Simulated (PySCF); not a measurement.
Members of one family of related compounds. Computed with PySCF 2.14.0, density-fitted response routines, TDDFT PBE0/def2-SVPD, vertical, gas phase, core orbitals frozen in the response. Geometries: GFN2-xTB; one conformer of each isolated species. Triplets are in the Tamm–Dancoff approximation. 'Strongest' means the level of largest summed f among the lowest 8 singlets; it needn't be the same kind of state in each.

Question: Rank by computed lowest singlet excitation energy, lowest first.
A. `CC(C)O[SiH3]`
B. `C/N=C/[SiH3]`
C. `[SiH3]C(N(C)C)=O`
D. `CC(C)[SiH3]`
E. `[SiH3]CF`
F. `FC(C(=O)[SiH3])(F)F`
G. `CC([SiH3])(C)C`
H. `CN[SiH3]`

Answer: F (3.39 eV), B (4.38 eV), C (4.83 eV), H (5.65 eV), A (6.93 eV), G (7.25 eV), D (7.41 eV), E (7.74 eV).

```json
{"SMILES": "O=C([SiH3])C(F)(F)F", "S1 (eV)": "3.39", "f (strongest)": "0.16", "T1 (eV)": "2.65", "f (S1)": "0.001", "HOMO (eV)": "-8.04", "S1 mainly": "H→L (99%)"}
{"SMILES": "C/N=C/[SiH3]", "S1 (eV)": "4.38", "f (strongest)": "0.39", "T1 (eV)": "3.51", "f (S1)": "0.002", "HOMO (eV)": "-7.00", "S1 mainly": "H→L (99%)"}
{"SMILES": "CN(C)C(=O)[SiH3]", "S1 (eV)": "4.83", "f (strongest)": "0.13", "T1 (eV)": "4.20", "f (S1)": "0.003", "HOMO (eV)": "-6.96", "S1 mainly": "H→L (98%)"}
{"SMILES": "CN[SiH3]", "S1 (eV)": "5.65", "f (strongest)": "0.10", "T1 (eV)": "5.38", "f (S1)": "0.004", "HOMO (eV)": "-6.73", "S1 mainly": "H→L (99%)"}
{"SMILES": "CC(C)O[SiH3]", "S1 (eV)": "6.93", "f (strongest)": "0.04", "T1 (eV)": "6.64", "f (S1)": "0.001", "HOMO (eV)": "-8.01", "S1 mainly": "H→L (96%)"}
{"SMILES": "CC(C)(C)[SiH3]", "S1 (eV)": "7.25", "f (strongest)": "0.41", "T1 (eV)": "6.86", "f (S1)": "0.003", "HOMO (eV)": "-7.91", "S1 mainly": "H→L (99%)"}
{"SMILES": "CC(C)[SiH3]", "S1 (eV)": "7.41", "f (strongest)": "0.33", "T1 (eV)": "7.01", "f (S1)": "0.001", "HOMO (eV)": "-8.11", "S1 mainly": "H→L (99%)"}
{"SMILES": "FC[SiH3]", "S1 (eV)": "7.74", "f (strongest)": "0.18", "T1 (eV)": "7.17", "f (S1)": "0.056", "HOMO (eV)": "-8.68", "S1 mainly": "H→L (90%)"}
```

H and L stand for HOMO and LUMO.

Mean S1 by what the SMILES shows (count): single bonds only 7.00 eV (5); a double or triple bond but no aromatic ring 4.20 eV (3).

Cost: 8 timed runs behind this (TDDFT PBE0/def2-SVPD; inputs of 8 to 17 atoms) needed 4.3 to 39 s of wall time each (median 24 s), on one thread (processor not recorded).
